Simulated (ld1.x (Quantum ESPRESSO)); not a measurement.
The numbers below are computed, except where a source is named.
Pseudopotentials across the periodic table

Generated with ld1.x 7.5 (TM, RRKJ, ultrasoft, PAW), atompaw 4.2 or ONCVPSP 4.0.1. The cutoff is in Ry: for ld1.x and atompaw files where the sum of valence levels is converged to 10 mRy in a Bessel basis, for ONCV files where the hardest occupied wave has 1 mHa per electron of residual kinetic energy. The error is the largest all-electron minus pseudo excitation energy over each file’s own test configurations (ionisations up to +4, promotions, holes and added fractions of an electron), all of which were solved. The labels leave out finer settings (local radius, basis sizes, second energies), which also bear on the numbers. Spin-polarised tests are not counted. The rows are a selection from randomly drawn settings: files with unsolved tests, undetermined cutoffs or missed reference levels are left out.

A true bound ghost makes a file unfit for plane-wave use even where its test errors are small: the radial tests pick states by their node count and pass the ghost by.

```csv
element,potential,cutoff (Ry),largest error (meV),bound ghosts
Be,"ultrasoft, PBEsol, non-relativistic, rc 1.85/3.25 (sp), local smoothed, core correction no, reference 2s2 2p0",6,+48,none
S,"PAW, PBEsol, scalar-relativistic, rc 1.60/1.70/1.75 (spd), local smoothed, core correction yes, reference 3s2 3p4",18,-103,none
Cl,"TM, LDA (PZ), scalar-relativistic, rc 1.25/1.20 (sp), local smoothed, core correction yes, reference 3s2 3p4",55,+64,none
Ni,"ultrasoft, PBEsol, fully relativistic, rc 2.50/2.60/1.30 (spd), local smoothed, core correction yes, reference 3d8 4s2 4p0",70,-180,none
```

(1) Fill in the row for Cr: TM semilocal, LDA (PZ), scalar-relativistic, rc 2.55/2.85/1.15 (spd), local d, core correction yes, reference 3d5 4s1 4p0.

(2) Fill in the row for Po: TM, LDA (PZ), fully relativistic, rc 1.50/2.25/2.10 (spd), local smoothed, core correction yes, reference 6s2 6p4.

Results:

(1) cutoff 140 Ry, largest error -770 meV, bound ghosts: none.

(2) cutoff 60 Ry, largest error -130 meV, bound ghosts: d3/2, d5/2.

Cost: 6 timed runs behind this needed 0.67 to 2.8 s of wall time each (median 2.2 s), on one thread (processor not recorded).
